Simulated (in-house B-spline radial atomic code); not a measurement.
## Ionising neutral livermorium with different functionals

Computed with a radial B-spline atomic code at the basis-set limit: scalar-relativistic (spin-free X2C) Hamiltonian, Fermi nucleus of rms radius 6.12259 fm, spin-polarised at highest spin, spherical fractional occupations for the functionals, the average over the highest-spin determinants for Hartree-Fock. The ionisation energy is the difference of two self-consistent energies, [Rn] 5f14 6d10 7s2 7p4 → [Rn] 5f14 6d10 7s2 7p3, without Breit or QED terms; ε is the level of the shell that loses the electron (its least bound occupied spin orbital). There is no spin-orbit coupling in this Hamiltonian.

Hybrids are left out here: with spherical fractional occupations of an open shell their exact exchange keeps a self-interaction that integer-occupation calculations don't have.

| method | rung | ΔSCF (eV) | -ε(7p) (eV) |
| --- | --- | --- | --- |
| Hartree-Fock | Hartree-Fock | 6.49 | 6.99 |
| LDA VWN5 | LDA | 8.16 | 4.97 |
| LDA PW92 | LDA | 8.17 | 4.98 |
| LDA exchange-only | LDA | ? | ? |
| PBE | GGA | 7.76 | 4.63 |
| PBEsol | GGA | 7.75 | 4.65 |
| BLYP | GGA | 7.88 | 4.66 |
| RPBE | GGA | ? | ? |
| PW91 | GGA | 7.83 | 4.68 |
| BP86 | GGA | 7.95 | 4.81 |
| AM05 | GGA | 7.69 | 4.59 |
| OLYP | GGA | 7.47 | 4.24 |
| TPSS | meta-GGA | 7.66 | 4.53 |
| SCAN | meta-GGA | 7.66 | 4.82 |
| r2SCAN | meta-GGA | 7.31 | 4.43 |
| M06-L | meta-GGA | 7.90 | 4.68 |
| revTPSS | meta-GGA | 7.63 | 4.52 |

Question: What does RPBE give?

Answer: ΔSCF 7.64 eV, and -ε(7p) = 4.50 eV.

Question: What does LDA exchange-only give?

Answer: ΔSCF 6.64 eV, and -ε(7p) = 3.68 eV.

Timing: 17 timed runs behind this took 0.31 to 1.1 s of wall time each (median 0.37 s), on one thread (processor not recorded).
